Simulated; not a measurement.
Calculated with an electronic-structure code (gas phase, PBE0-D4/def2-TZVP geometries, no zero-point term in ΔE). CCSD(T)/CBS is the MP2 limit (def2-TZVPP, def2-QZVPP) plus CCSD(T) − MP2 in def2-TZVPP, frozen cores. This one scheme is used for every species. Scalar relativity is left out up to krypton. One conformer a species, not always the lowest.

Reaction (ligand exchange at the Si–C bond): `BC[SiH2]O` + `[NH2][ZnH]` → `O[SiH2][NH][ZnH]` + `BC`

`BC[SiH2]O`:

Z-matrix (Å, degrees):
```
C
Si 1 1.887
B 1 1.533 2 110.4
H 1 1.096 2 103.9 3 -122.2
H 1 1.095 2 103.3 3 122.5
O 2 1.648 1 110.9 3 -175.7
H 2 1.488 1 109.1 3 62.3
H 2 1.481 1 110.9 3 -59.4
H 3 1.198 1 120.7 2 88.3
H 3 1.198 1 120.8 2 -88.4
H 6 0.958 2 117.9 1 -67.9
```

`[NH2][ZnH]`:

```xyz
5

N     0.012    0.529   -0.647
Zn   -0.235   -0.614    0.744
H     0.398    0.189   -1.515
H     0.365    1.459   -0.478
H    -0.540   -1.563    1.895
```

`O[SiH2][NH][ZnH]`:

```xyz
9

O    -0.919   -0.943   -0.409
Si   -0.794    0.486    0.451
N     0.837    0.820    0.183
Zn    1.647   -0.551   -0.755
H    -1.513   -1.619   -0.084
H    -1.738    1.513   -0.074
H    -1.203    0.192    1.858
H     1.250    1.725    0.330
H     2.434   -1.624   -1.499
```

`BC`:

Cartesian coordinates in Å:
```
B -0.287 -0.770 -0.311
C 0.197 0.620 0.168
H -1.404 -1.144 -0.089
H 0.463 -1.530 -0.857
H -0.586 1.370 0.286
H 0.576 0.420 1.187
H 1.042 1.034 -0.385
```

```csv
species,CCSD/CBS(def2) energy (Eh)
`BC[SiH2]O`,-431.32364
`[NH2][ZnH]`,-1834.85782
`O[SiH2][NH][ZnH]`,-2200.38769
`BC`,-65.82252
```

Work out ΔE.

ΔE = (-2200.38769) + (-65.82252) − (-431.32364) − (-1834.85782) = -0.02875 Eh = -18.0 kcal/mol. CCSD(T)/CBS gives -17.6 kcal/mol.

Largest T1 diagnostic among the species: 0.016.

From PBE to PBE0 (25 % exact exchange), in def2-TZVPP and without D4, ΔE moves by −1.8 kcal/mol. In def2-TZVPP, CCSD(T) changes the Hartree–Fock value by +3.4 kcal/mol (the triples alone add +0.4 kcal/mol) and MP2 changes it by +3.7 kcal/mol.

Wall-clock times of runs on species here (5 to 11 atoms): PBE0-D4/def2-TZVPP single point (4 runs), 1.3 to 3.2 s each on 2 to 4 threads; CCSD(T)/def2-QZVPP single point, 6.5 s on one NVIDIA H100 GPU, with 2 threads; MP2/def2-QZVPP single point, 22 s on 2 threads; PBE0-D4/def2-TZVP relaxation (4 runs), 9 to 50 s each on 2 to 4 threads; PBE0-D4/def2-TZVP vibrational analysis (3 runs), 24 s to 2.2 min each on 2 threads; CCSD(T)/def2-TZVPP single point (2 runs), 7 s to 4.8 min each on 2 threads. They ran on AMD EPYC 7B13 or Arm Neoverse V1 (where recorded). Some hosts and some GPUs were shared, so the times are rough. The program was a development build.
